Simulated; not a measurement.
Potential energy curve for Al2, singlet (an excited spin state: the ground state is a triplet).

- RMP2 = MP2 on RHF/aug-cc-pVDZ, frozen core run with an electronic-structure code
- FCI = full CI/aug-cc-pVDZ, frozen core
- RCCSD = CCSD on RHF/aug-cc-pVDZ, frozen core run with an electronic-structure code

Total energies in hartree (comparable only within one method and basis):

```
R / Å        RMP2         FCI       RCCSD
-----  ----------  ----------  ----------
2.73   -483.83325  -483.87671  -483.86949
2.87   -483.83726  -483.87955  -483.87318
3.06   -483.83840  -483.88032  -483.87417
3.29   -483.83572  -483.87812  -483.87170
3.52   -483.83065  -483.87417  -483.86719
3.87   -483.82106  -483.86721  -483.85901
4.30   -483.80898  -483.85949  -483.84935
4.73   -483.79821  -483.85384  -483.84150
5.30   -483.78697  -483.84948           —
```

Dashes: no converged value, or the column stops at the first point that the program doubted or that broke a chosen test of continuity, which isn't proof of a fault.

The scan ran from 1.74 to 8.18 Å; beyond the distances shown full CI changes its symmetry label. The restricted form behind RMP2 keeps the bonding electrons paired and can't separate into open-shell fragments. The T1 diagnostic of CCSD on the restricted reference of RMP2, RCCSD exceeds 0.045 at 5.30 Å. Also computed but left out beside FCI, since their determinant holds another spin at the minimum (<S²> over 0.7 above the pure value): UMP2, UCCSD, UCCSD(T), UKS-B3LYP, UKS-BLYP.
